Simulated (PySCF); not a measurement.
CH7FOSi3, SMILES F[SiH2][C@H]1O[SiH2][SiH2]1. Atoms are numbered in the order given.

```xyz
13

F     -2.6582     1.0629     0.4104
Si    -1.7381     0.1769    -0.6036
C     -0.3002    -0.5413     0.3653
O      0.4985    -1.2696    -0.6063
Si     2.0734    -0.6293    -0.5039
Si     0.9917     0.7251     1.0568
H     -1.2042     1.0801    -1.6614
H     -2.5951    -0.8875    -1.1936
H     -0.6549    -1.2254     1.1580
H      2.5384    -0.0669    -1.8069
H      3.0724    -1.6429    -0.0484
H      1.2889     0.6120     2.5155
H      0.7126     2.1517     0.7110
```
Charge 0, spin multiplicity 1.

Geometry optimised at PBE0-D3(BJ)/def2-SVP. The structure was generated by enumeration; whether it is a known compound was not checked. The values are those of a single conformer.

Calculation: B3LYP/def2-TZVP run with PySCF.

ESP charges are fitted to the potential on shells at 1.4 to 2.0 van der Waals radii. Atomic charges (e):

```json
[
 {"atom": "F1", "Mulliken": "-0.35", "meta-Löwdin": "-0.51", "IAO": "…", "ESP fit": "-0.27"},
 {"atom": "Si2", "Mulliken": "0.56", "meta-Löwdin": "0.97", "IAO": "1.13", "ESP fit": "0.47"},
 {"atom": "C3", "Mulliken": "-0.08", "meta-Löwdin": "-0.34", "IAO": "…", "ESP fit": "-0.04"},
 {"atom": "O4", "Mulliken": "-0.41", "meta-Löwdin": "-0.63", "IAO": "…", "ESP fit": "-0.36"},
 {"atom": "Si5", "Mulliken": "0.35", "meta-Löwdin": "0.65", "IAO": "…", "ESP fit": "0.35"},
 {"atom": "Si6", "Mulliken": "0.11", "meta-Löwdin": "0.34", "IAO": "0.44", "ESP fit": "0.04"},
 {"atom": "H7", "Mulliken": "-0.07", "meta-Löwdin": "-0.12", "IAO": "…", "ESP fit": "-0.07"},
 {"atom": "H8", "Mulliken": "-0.06", "meta-Löwdin": "-0.11", "IAO": "…", "ESP fit": "-0.08"},
 {"atom": "H9", "Mulliken": "0.10", "meta-Löwdin": "0.12", "IAO": "0.15", "ESP fit": "0.12"},
 {"atom": "H10", "Mulliken": "-0.05", "meta-Löwdin": "-0.10", "IAO": "-0.13", "ESP fit": "-0.06"},
 {"atom": "H11", "Mulliken": "-0.05", "meta-Löwdin": "-0.10", "IAO": "-0.13", "ESP fit": "-0.06"},
 {"atom": "H12", "Mulliken": "-0.03", "meta-Löwdin": "-0.08", "IAO": "-0.10", "ESP fit": "-0.02"},
 {"atom": "H13", "Mulliken": "-0.02", "meta-Löwdin": "-0.08", "IAO": "-0.10", "ESP fit": "-0.01"}
]
```

**Question.** Some entries are withheld; supply them. (The exact figures need the calculation; the answer reports its results.)

**Answer.** 
- F1, IAO: -0.55
- C3, IAO: -0.47
- O4, IAO: -0.67
- Si5, IAO: 0.75
- H7, IAO: -0.16
- H8, IAO: -0.15

Computed Mayer and Wiberg (Löwdin basis) orders of the bonds:
```csv
bond,Mayer,Wiberg
F1–Si2,1.04,1.67
Si2–C3,0.96,1.12
C3–O4,0.88,1.39
O4–Si5,1.05,1.44
C3–Si6,0.90,1.07
Si5–Si6,0.95,1.06
Si2–H7,0.93,0.93
Si2–H8,0.94,0.93
C3–H9,0.91,0.84
Si5–H10,0.92,0.95
Si5–H11,0.92,0.95
Si6–H12,0.93,0.94
Si6–H13,0.93,0.93
```
